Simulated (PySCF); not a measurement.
Species: cis-RuMe2(CO)4, C6H6O4Ru (singlet state).
Bonds: Ru1–C2, Ru1–C6, Ru1–C8, Ru1–C12, Ru1–C14, Ru1–C16, C6–O7, C12–O13, C14–O15, C16–O17. Hydrogens: H3, H4, H5 on C2; H9, H10, H11 on C8.

The calculation used PySCF 2.14.0, PBE0-D3(BJ)/def2-SVP geometry optimisation, gas phase, def2 core potentials past Kr.

Question: How far are the bound atoms from Ru1?

Answer: 6 atoms: C14 1.928 Å, C16 1.930 Å, C6 1.938 Å, C12 1.938 Å, C8 2.191 Å, C2 2.191 Å. The nearest atom not counted as bound is H11, at 2.75 Å (others tie with it).

Question: List the angles at Ru1.

Answer: 
```tsv
angle	degrees	distance of the outer atoms (Å)
C8–Ru1–C12	174.0	4.12
C2–Ru1–C6	173.7	4.12
C14–Ru1–C16	162.0	3.81
C6–Ru1–C12	98.0	2.93
C6–Ru1–C16	96.0	2.88
C12–Ru1–C16	95.9	2.87
C12–Ru1–C14	95.9	2.87
C6–Ru1–C14	95.8	2.87
C2–Ru1–C12	88.3	2.88
C6–Ru1–C8	87.9	2.87
C2–Ru1–C8	85.8	2.98
C8–Ru1–C16	84.4	2.78
C2–Ru1–C14	84.4	2.77
C8–Ru1–C14	82.5	2.72
C2–Ru1–C16	82.4	2.72
```

Question: What is the shape at Ru1?

Answer: Distorted octahedral: the three widest angles are 174.0°, 173.7° and 162.0°, the others run from 82.4° to 98.0°. The Ru–C distances aren't all alike: 1.928 to 2.191 Å.

Question: What are the other bond lengths?

Answer: C6–O7, C12–O13 1.140 Å; C14–O15, C16–O17 1.137 Å. (A selection.)

Question: Give some angles away from the centre.

Answer: Ru1–C6–O7 178.0°, Ru1–C14–O15 175.4°.

Question: What are the rotational constants (commonest isotopes, rigid rotor)?

Answer: A = 897.5, B = 787.0, C = 741.6 MHz: an asymmetric top.

Point group: near C2, missed by 0.11 Å at most; the miss may be what the optimiser left on a soft mode. Charge 0, singlet. Stationary, but not proved a minimum.

Timing: the PBE0-D3(BJ)/def2-SVP geometry optimisation behind this (17 atoms in its input) needed 4.7 min on one thread of Arm Neoverse V1, with a peak memory of 0.95 GiB. The host was shared with other jobs, which can slow a run.
